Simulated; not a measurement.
Ideal-gas functions of CH₅ClOSi (`O[SiH2]CCl`) at 800 K and 1 bar, from a frequency run at PBE0-D4/def2-TZVP.

Molar mass 96.59 g/mol, point group C1 (symmetry number 1), electronic degeneracy 1, moments of inertia 58.182, 201.069, 237.884 u Å². Harmonic wavenumbers (cm⁻¹, unscaled): 90, 159, 257, 314, 538, 643, 707, 765, 783, 849, 913, 928, 964, 1120, 1191, 1427, 2224, 2244, 3089, 3154, 3901.

Use S(trans) = R[1.5 ln M + 2.5 ln T − 1.1517]; rotational temperatures θ = 24.2544 K / I; S(rot) = R[ln(√π/σ · √(T³/θAθBθC)) + 1.5]; for each mode x = 1.438777 ν̃/T, S = R[x/(eˣ − 1) − ln(1 − e⁻ˣ)] and H = RT x/(eˣ − 1); 1 cm⁻¹ = 0.0119627 kJ/mol; R = 8.31446 J/(mol·K).

Question: By hand: the entropy, in J/(mol·K).

Answer: Translation 186.4. Rotation: θ = 0.4169, 0.1206, 0.102 K, giving 122.5. Vibration, mode by mode: 23.46, 18.75, 14.80, 13.18, 8.91, 7.55, 6.86, 6.29, 6.12, 5.56, 5.07, 4.96, 4.71, 3.77, 3.41, 2.44, 0.77, 0.75, 0.21, 0.19, 0.06, in all 137.8. Electronic 0.0. Sum 446.7 J/(mol·K).

Question: By hand: H − E and G − E in kJ/mol, counted from the electronic energy.

Answer: Zero-point energy ½ × 26260 × 0.0119627 = 157.1; thermal vibration 56.1; translation, rotation and pV give 4 RT = 26.6. H − E = 239.8 kJ/mol, and G − E = 239.8 − 800 × 446.7/1000 = -117.6 kJ/mol.

Vibration gives 31 % of the entropy, 23.5 J/(mol·K) of it from the mode under 150 cm⁻¹: soft modes count most, and the harmonic formula is weakest for them. The sum counts one conformer and one mirror image; others add a mixing term.

Wall times of runs on this molecule (9 atoms): PBE0-D4/def2-TZVP relaxation, 36 s; PBE0-D4/def2-TZVP vibrational analysis, 2.3 min. They ran on 2 threads of Arm Neoverse V1. The hosts were shared with other jobs. The program was a development build.
